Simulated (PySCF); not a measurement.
Species: C5H9ClO2.
Numbering: `[CH3:1][C@@H:2]1[O:3][CH2:4][O:5][C@@H:6]1[CH2:7][Cl:8]` (hydrogens: H9, H10, H11 on C1; H12 on C2; H13, H14 on C4; H15 on C6; H16, H17 on C7)

A PySCF run (density fitting, gas phase, GFN2-xTB geometry) gave HOMO -5.63 eV, LUMO 0.21 eV, dipole 0.70 D and E = -806.060 Eh.

Task: Which of these levels was it?
A. LC-wPBE/pcseg-1
B. OLYP/def2-SVP
C. PBE0/pcseg-1

Result: B. It is OLYP/def2-SVP. All candidates on this geometry:

| level and settings | kind | basis functions | SCF cycles | E (Eh) | HOMO (eV) | LUMO (eV) | dipole (D) |
| --- | --- | --- | --- | --- | --- | --- | --- |
| OLYP/def2-SVP | GGA | 161 | 14 | -806.0601 | -5.63 | 0.21 | 0.70 |
| PBE0/pcseg-1 | global hybrid | 161 | 13 | -805.9461 | -7.51 | 0.67 | 0.86 |
| LC-wPBE/pcseg-1, fitting basis def2-qzvpp-jkfit, level shift 0.2 Eh | range-separated hybrid | 161 | 12 | -806.1672 | -10.26 | 3.13 | 0.87 |

The nearest other candidate, by the summed differences of HOMO and LUMO, is PBE0/pcseg-1: its HOMO differs by -1.88 eV and its LUMO by +0.46 eV. Cycle counts include a coarse-grid stage where the run had one.

Wall times with 17 atoms in the input: PBE0/pcseg-1 NMR shielding, 19 s; LC-wPBE/pcseg-1 NMR shielding, 40 s; TDDFT OLYP/def2-SVP, 41 s. They ran on one thread of Arm Neoverse V1. Each time covers all that its run computed. The hosts were shared with other jobs, which can slow a run.
